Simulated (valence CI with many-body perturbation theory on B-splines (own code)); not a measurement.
## Rg79+ in three bases

Computed by relativistic CI+MBPT: four valence electrons over a frozen Dirac-Fock core [Ar] 3d10, radial functions for each j: 9 s, 9 p, 8 d, 6 f, 3 g, 1 h, with the one-electron correlation potential Σ1 (screened to all orders), the two-electron term Σ2, the three-electron term Σ3, Breit, model QED; selected single and double excitations, second order for the rest, scaled by the run's own slope (own B-spline code, finite nucleus).

The last digits are not significant, and no measured levels were compared; by estimate large intervals hold to a few tenths of a per cent, small ones and those within an open d or f shell to about a per cent. The start configuration was taken from a lighter ion of the sequence.

The reference run has the lowest level (4s^2 4p1/2^2) J=0 and an ionisation energy of 7441.38 eV. Its largest variational space holds 20000 state functions.

Levels are named by their leading jj configuration (3d3/2^4 stands for four electrons in 3d with j = 3/2), which in mixed levels can hold well under half, so a name can repeat and another be missing.

Changed runs:
A. basis 6 s, 6 p, 5 d, 3 f, 1 g
B. basis 5 s, 5 p, 4 d, 2 f

Excitation energies of the reference run in cm⁻¹, and shifts in cm⁻¹:

```tsv
Level	Reference	A	B
(4s^2 4p1/2 4p3/2) J=1	7238850	-192	-707
(4s^2 4p1/2 4p3/2) J=2	7293730	-68	-240
(4s 4p1/2^2 4p3/2) J=2	8913380	-178	-620
(4s 4p1/2^2 4p3/2) J=1	9107500	-70	-105
(4s^2 4p1/2 4d3/2) J=2	9583910	-109	-13
(4s^2 4p1/2 4d3/2) J=1	9866180	+200	+1403
(4s^2 4p1/2 4d5/2) J=2	11044900	-85	+213
(4s^2 4p1/2 4d5/2) J=3	11065100	+54	+790
(4s 4p1/2^2 4d3/2) J=1	11277000	-156	+12
(4s 4p1/2^2 4d3/2) J=2	11338200	-19	+545
(4s 4p1/2^2 4d5/2) J=3	12701200	-144	+54
(4s 4p1/2^2 4d5/2) J=2	12816500	+113	+1118
Ionisation energy (eV)	7441.38	-0.06	-0.21
```

Time and hardware: 3 timed runs behind this needed 20 to 40 s of wall time each, on one thread of Arm Neoverse V2. The hosts were shared with other jobs.
